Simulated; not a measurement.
Reactions of CH8B2Si, SMILES `BC(B)[SiH3]`.

Computed with an electronic-structure code on PBE0-D4/def2-TZVP structures; ΔE is electronic, products minus reactants. CCSD(T)/CBS adds triple-zeta CCSD(T) − MP2 to the extrapolated MP2 energy (def2 sets, frozen cores). This one scheme is used for every species. DFT in def2-TZVPP. Elements past krypton have def2 core potentials. For Cd, Ge outer-core shells are correlated without core-valence functions, which leaves a few kJ/mol of doubt a bond. Scalar relativity is left out up to krypton. One conformer a species, not always the lowest.

```json
{"reaction": "`BC(B)[SiH3]` + `[OH][Cd][F]` → `[F][Cd][O][SiH3]` + `BCB`", "CCSD(T)/CBS(def2) (kJ/mol)": "-72"}
{"reaction": "`BC(B)[SiH3]` + `C=C[NH][GeH3]` → `B[N]([GeH3])C=C` + `BC[SiH3]`", "CCSD(T)/CBS(def2) (kJ/mol)": "-115"}
{"reaction": "`BC(B)[SiH3]` + `[SiH3]CS` → `[SiH3][SiH2]CS` + `BCB`", "CCSD(T)/CBS(def2) (kJ/mol)": "?"}
{"reaction": "`BC(B)[SiH3]` + `N[SiH2][O][GeH3]` → `BO[SiH2]N` + `B[CH]([SiH3])[GeH3]`", "CCSD(T)/CBS(def2) (kJ/mol)": "?"}
{"reaction": "`BC(B)[SiH3]` + `OBOCF` → `OB([SiH3])OCF` + `BCB`", "CCSD(T)/CBS(def2) (kJ/mol)": "63"}
{"reaction": "`BC(B)[SiH3]` + `N=CO` → `BOC=N` + `BC[SiH3]`", "CCSD(T)/CBS(def2) (kJ/mol)": "-77"}
{"reaction": "`BC(B)[SiH3]` + `C=C[N]([GeH3])[SiH2]Cl` → `B[N]([GeH3])C=C` + `BC([SiH3])[SiH2]Cl`", "CCSD(T)/CBS(def2) (kJ/mol)": "-62"}
{"reaction": "`BC(B)[SiH3]` + `CF` → `BC(B)CF` + SiH₄", "CCSD(T)/CBS(def2) (kJ/mol)": "?"}
{"reaction": "`BC(B)[SiH3]` + `C=[C](Cl)[AlH][F]` → `B[C](=C)[AlH][F]` + `BC([SiH3])Cl`", "CCSD(T)/CBS(def2) (kJ/mol)": "41"}
{"reaction": "`BC(B)[SiH3]` + `N[SiH2]CO` → `BN[SiH2]CO` + `BC[SiH3]`", "CCSD(T)/CBS(def2) (kJ/mol)": "-99"}
```

(1) Fill in the missing values. (Best estimate.)

Largest T1 diagnostic: 0.017, for `[OH][Cd][F]`.

## Answers

(1) The program gave: `BC(B)[SiH3]` + `[SiH3]CS` → `[SiH3][SiH2]CS` + `BCB`: +30.9 kJ/mol; `BC(B)[SiH3]` + `N[SiH2][O][GeH3]` → `BO[SiH2]N` + `B[CH]([SiH3])[GeH3]`: -76.5 kJ/mol; `BC(B)[SiH3]` + `CF` → `BC(B)CF` + SiH₄: +58.9 kJ/mol.

Wall times of runs on species here (4 to 14 atoms): PBE0-D4/def2-TZVPP single point (26 runs), 0.45 to 9 s each on 2 to 4 threads, plus one NVIDIA H100 GPU for 2 of the runs; CCSD(T)/def2-TZVPP single point (26 runs), 1 s to 7.9 min each on 2 to 4 threads, plus one NVIDIA H100 GPU for 2 of the runs. They ran on various AMD EPYC, Arm Neoverse and Intel Xeon processors (where recorded). Some hosts and some GPUs were shared with other jobs. The program was a development build.
